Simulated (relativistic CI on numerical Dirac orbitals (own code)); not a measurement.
# Forbidden transitions in Pa49+

Method of calculation: Dirac-Coulomb-Breit CI, orbitals from a KLI potential per configuration, model QED, unscaled Slater integrals (own radial code, finite nucleus).

CI space (outside the closed core [Ar] 3d10): 4s2 4p6 4d6, 4s2 4p6 4d5 4f, 4s2 4p5 4d7, 4s2 4p5 4d6 4f, 4s 4p6 4d7, 4s 4p6 4d6 4f, 4s2 4p6 4d5 5s, 4s2 4p6 4d4 4f 5s, 4s2 4p6 4d5 5d, 4s 4p6 4d6 5s, 4s2 4p6 4d5 6s, 4p6 4d8, 4p5 4d9, 4p5 4d8 4f, 4s2 4p6 4d4 5s2, 4s2 4p6 4d3 4f 5s2, 4s2 4p5 4d4 4f 5s2, 4s 4p6 4d4 4f 5s2. Double excitations out of closed p, d and f shells are left out; levels of such configurations are missing from the list, as are those of other unlisted configurations, and high levels can miss mixing partners.

| λ vac (nm) | Lower | Upper | Type | A (s⁻¹) | log gf |
| --- | --- | --- | --- | --- | --- |
| 16.784 | 4s2 4p6 4d6 5D_4 [5] | 4s2 4p6 4d6 3F_4 [27] | M1 | 1.79e+05 | -5.17 |
| 18.244 | 4s2 4p6 4d6 3F_4 [1] | 4s2 4p6 4d6 3F_3 [15] | M1 | 1.93e+05 | -5.17 |
| 19.517 | 4s2 4p6 4d6 3P_2 [2] | 4s2 4p6 4d6 3F_3 [15] | M1 | 2.01e+05 | -5.09 |
| 20.013 | 4s2 4p6 4d6 5D_3 [19] | 4s2 4p6 4d6 3P_2 [32] | M1 | 1.25e+06 | -4.43 |
| 20.560 | 4s2 4p6 4d6 3H_4 [18] | 4s2 4p6 4d6 1G_4 [31] | M1 | 1.86e+06 | -3.97 |
| 20.691 | 4s2 4p6 4d6 5D_1 [6] | 4s2 4p6 4d6 3D_1 [23] | M1 | 7.78e+05 | -4.82 |
| 20.877 | 4s2 4p6 4d6 3G_5 [7] | 4s2 4p6 4d6 1G_4 [24] | M1 | 8.64e+05 | -4.29 |
| 20.985 | 4s2 4p6 4d6 3F_4 [1] | 4s2 4p6 4d6 3D_3 [10] | M1 | 4.18e+05 | -4.71 |
| 21.403 | 4s2 4p6 4d6 3H_5 [20] | 4s2 4p6 4d6 1G_4 [31] | M1 | 1.13e+06 | -4.16 |
| 21.633 | 4s2 4p6 4d6 5D_3 [4] | 4s2 4p6 4d6 5D_3 [19] | M1 | 1.02e+06 | -4.30 |
| 21.820 | 4s2 4p6 4d6 5D_4 [5] | 4s2 4p6 4d6 5D_3 [19] | M1 | 8.60e+05 | -4.37 |
| 21.852 | 4s2 4p6 4d6 5D_2 [16] | 4s2 4p6 4d6 3P_1 [30] | M1 | 4.19e+06 | -4.05 |
| 21.993 | 4s2 4p6 4d6 3D_1 [23] | 4s2 4p6 4d6 3P_2 [32] | M1 | 9.48e+05 | -4.46 |
| 22.030 | 4s2 4p6 4d6 1G_4 [13] | 4s2 4p6 4d6 3F_4 [27] | M1 | 4.62e+05 | -4.52 |
| 22.132 | 4s2 4p6 4d6 3F_2 [9] | 4s2 4p6 4d6 3F_2 [25] | M1 | 7.22e+05 | -4.58 |
| 22.373 | 4s2 4p6 4d6 3F_3 [15] | 4s2 4p6 4d6 3F_4 [27] | M1 | 6.20e+05 | -4.38 |
| 22.417 | 4s2 4p6 4d6 5D_4 [5] | 4s2 4p6 4d6 3H_4 [18] | M1 | 2.06e+06 | -3.85 |
| 22.508 | 4s2 4p6 4d6 3D_3 [10] | 4s2 4p6 4d6 3F_2 [25] | M1 | 4.03e+05 | -4.81 |
| 22.511 | 4s2 4p6 4d6 3G_5 [7] | 4s2 4p6 4d6 1I_6 [21] | M1 | 2.66e+05 | -4.58 |
| 22.531 | 4s2 4p6 4d6 3H_6 [8] | 4s2 4p6 4d6 1I_6 [21] | M1 | 6.24e+05 | -4.21 |
| 22.582 | 4s2 4p6 4d6 5D_0 [17] | 4s2 4p6 4d6 3P_1 [30] | M1 | 1.08e+06 | -4.61 |
| 22.686 | 4s2 4p6 4d6 3P_2 [2] | 4s2 4p6 4d6 3D_3 [10] | M1 | 1.33e+05 | -5.14 |
| 22.814 | 4s2 4p6 4d6 3D_3 [10] | 4s2 4p6 4d6 1G_4 [24] | M1 | 2.19e+05 | -4.81 |
| 22.835 | 4s2 4p6 4d6 3P_1 [12] | 4s2 4p6 4d6 3F_2 [26] | M1 | 3.98e+05 | -4.81 |
| 22.939 | 4s2 4p6 4d6 3F_3 [22] | 4s2 4p6 4d6 1G_4 [31] | M1 | 5.62e+05 | -4.40 |
| 22.942 | 4s2 4p6 4d6 3F_4 [1] | 4s2 4p6 4d6 3G_5 [7] | M1 | 3.06e+05 | -4.58 |
| 23.082 | 4s2 4p6 4d6 3P_2 [2] | 4s2 4p6 4d6 3F_2 [9] | M1 | 8.95e+05 | -4.45 |
| 23.156 | 4s2 4p6 4d6 3D_2 [14] | 4s2 4p6 4d6 3F_2 [26] | M1 | 8.15e+05 | -4.48 |
| 23.275 | 4s2 4p6 4d6 3F_3 [15] | 4s2 4p6 4d6 3F_2 [26] | M1 | 7.07e+05 | -4.54 |
| 23.329 | 4s2 4p6 4d6 3G_5 [7] | 4s2 4p6 4d6 3H_5 [20] | M1 | 4.14e+05 | -4.43 |
| 23.350 | 4s2 4p6 4d6 3H_6 [8] | 4s2 4p6 4d6 3H_5 [20] | M1 | 8.20e+05 | -4.13 |
| 23.429 | 4s2 4p6 4d6 3F_2 [9] | 4s2 4p6 4d6 3F_3 [22] | M1 | 4.59e+05 | -4.58 |
| 23.647 | 4s2 4p6 4d6 5D_3 [4] | 4s2 4p6 4d6 5D_2 [16] | M1 | 2.44e+06 | -3.99 |
| 23.851 | 4s2 4p6 4d6 3D_3 [10] | 4s2 4p6 4d6 3F_3 [22] | M1 | 6.74e+05 | -4.40 |
| 24.170 | 4s2 4p6 4d6 5D_1 [6] | 4s2 4p6 4d6 5D_0 [17] | M1 | 3.55e+06 | -4.51 |
| 24.254 | 4s2 4p6 4d6 3P_0 [3] | 4s2 4p6 4d6 3P_1 [12] | M1 | 6.21e+05 | -4.78 |
| 24.421 | 4s2 4p6 4d6 3G_5 [7] | 4s2 4p6 4d6 3H_4 [18] | M1 | 3.72e+05 | -4.52 |
| 25.046 | 4s2 4p6 4d6 3F_4 [1] | 4s2 4p6 4d6 5D_4 [5] | M1 | 1.38e+06 | -3.93 |
| 25.066 | 4s2 4p6 4d6 5D_1 [6] | 4s2 4p6 4d6 5D_2 [16] | M1 | 7.48e+05 | -4.45 |
| 25.296 | 4s2 4p6 4d6 3F_4 [1] | 4s2 4p6 4d6 5D_3 [4] | M1 | 1.15e+06 | -4.11 |
| 25.734 | 4s2 4p6 4d6 3F_2 [9] | 4s2 4p6 4d6 5D_3 [19] | M1 | 3.24e+05 | -4.65 |
| 26.075 | 4s2 4p6 4d6 3P_2 [2] | 4s2 4p6 4d6 5D_1 [6] | M1 | 1.58e+06 | -4.31 |
| 27.811 | 4s2 4p6 4d6 3P_2 [2] | 4s2 4p6 4d6 5D_3 [4] | M1 | 4.06e+05 | -4.48 |
| 28.197 | 4s2 4p6 4d6 1G_4 [13] | 4s2 4p6 4d6 3F_3 [22] | M1 | 3.38e+05 | -4.55 |
| 30.924 | 4s2 4p6 4d6 1G_4 [13] | 4s2 4p6 4d6 3H_5 [20] | M1 | 1.94e+05 | -4.51 |

Terms are leading LS components. Brackets give the number of a level in order of energy, since labels repeat. The list gives strong lines, with weight on those to low levels, among the lowest 400 of 8057 levels, so that lines to higher ones, which can be the strongest, are missing. Levels whose partners in the same complex of configurations lie outside the list can be far off, and so can their lines. Rates are taken at the computed energies, electric ones in the length gauge.

At this charge energies of transitions that change n are usually good to better than 1 %, and those within a shell (Δn = 0) to a few per cent.

LS names give the leading component of a level, which can be under half, so a name can repeat, a term be missing and a line seem to break the LS rules.

The run behind this needed 9.3 s of wall time on one thread of Intel Xeon 6975P-C (Granite Rapids). The host was shared with other jobs, which can slow a run.
